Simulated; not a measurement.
Values are calculated unless marked as measured or tabulated.
All-electron atom: Tm in [Xe] 4f13 6s2. Level of theory: scalar-relativistic Kohn-Sham, exchange-only LDA, spin-polarised, spherical densities, point nucleus; open shells are filled with parallel spins first (spin-orbit coupling, left out, can overturn this in heavy ions) (a radial shooting solver on a logarithmic mesh with Libxc functionals).

Unscreened Slater integrals over Kohn-Sham orbitals (hartree). They are taken over the spin-up orbitals.

integral       value
F0(4f,4f)     1.1823
F2(4f,4f)    0.54406
F4(4f,4f)    0.33819
F6(4f,4f)    0.24246
F0(4f,6s)    0.29680
G3(4f,6s)  0.0094121
F0(4f,5p)    0.73416
F2(4f,5p)    0.24599
G2(4f,5p)    0.13354
G4(4f,5p)    0.10070
F0(6s,6s)    0.22509
F0(6s,5p)    0.28607
G1(6s,5p)   0.019581
F0(5p,5p)    0.61168
F2(5p,5p)    0.32617

Derived for the open shells (J is the average intra-shell exchange parameter used in DFT+U). 4f: F4/F2 = 0.622, F6/F2 = 0.446, J = (286 F2 + 195 F4 + 250 F6)/6435 = 0.04385 hartree.

Cost: the calculation behind this took 0.82 s (wall time) on one thread (processor not recorded).
